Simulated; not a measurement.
Species: the promethium ion Pm+. Configuration: [Xe] 4f5 6s1 (the NIST ground configuration). Calculated with a radial shooting solver on a logarithmic mesh with Libxc functionals: scalar-relativistic Kohn-Sham, r2SCAN, spin-polarised, spherical densities, finite nucleus; open shells are filled with parallel spins first (spin-orbit coupling, left out, can overturn this in heavy ions); meta-GGA in the generalised Kohn-Sham scheme; Fermi nuclear charge, rms radius 4.962 fm.

Normalised radial functions P(r) = r R(r), r in bohr:

r	5s up	4f up	4f down
0.001515	0.0536	0.0000	0.0000
0.002069	0.0682	0.0000	0.0000
0.002804	0.0851	0.0000	0.0000
0.003801	0.1042	0.0000	0.0000
0.005151	0.1240	0.0000	0.0000
0.006981	0.1418	0.0000	0.0000
0.009537	0.1525	0.0000	0.0000
0.01293	0.1478	0.0001	0.0001
0.01752	0.1180	0.0002	0.0002
0.02374	0.0542	0.0005	0.0005
0.03217	-0.0447	0.0015	0.0014
0.04361	-0.1592	0.0042	0.0040
0.05957	-0.2398	0.0116	0.0112
0.08074	-0.2072	0.0298	0.0288
0.1094	-0.0214	0.0706	0.0683
0.1483	0.2414	0.1532	0.1480
0.201	0.3542	0.2973	0.2871
0.2746	0.1024	0.5132	0.4951
0.3721	-0.3561	0.7537	0.7261
0.5043	-0.5155	0.9434	0.9077
0.6835	-0.0615	0.9898	0.9536
0.9263	0.6456	0.8781	0.8515
1.265	0.9892	0.6676	0.6632
1.715	0.7810	0.4461	0.4688
2.324	0.3753	0.2599	0.2960
3.15	0.1074	0.1311	0.1665
4.269	0.0184	0.0574	0.0924
5.832	0.0014	0.0191	0.0493
7.904	0.0000	0.0042	0.0216
10.71	0.0000	0.0005	0.0034

5s up: eigenvalue -50.056 eV, 4 radial nodes at r = 0.0284, 0.112, 0.295, 0.702 bohr, <r> = 1.43 bohr, 90 % of the charge inside 2.07 bohr. 4f up: eigenvalue -9.196 eV, 0 radial nodes, <r> = 1.03 bohr, 90 % of the charge inside 1.80 bohr. 4f down (empty): eigenvalue -4.641 eV, 0 radial nodes, <r> = 1.14 bohr, 90 % of the charge inside 2.05 bohr.

The calculation behind this needed 0.23 s of wall time on one thread of Arm Neoverse V2. The host was shared, so the time is rough.
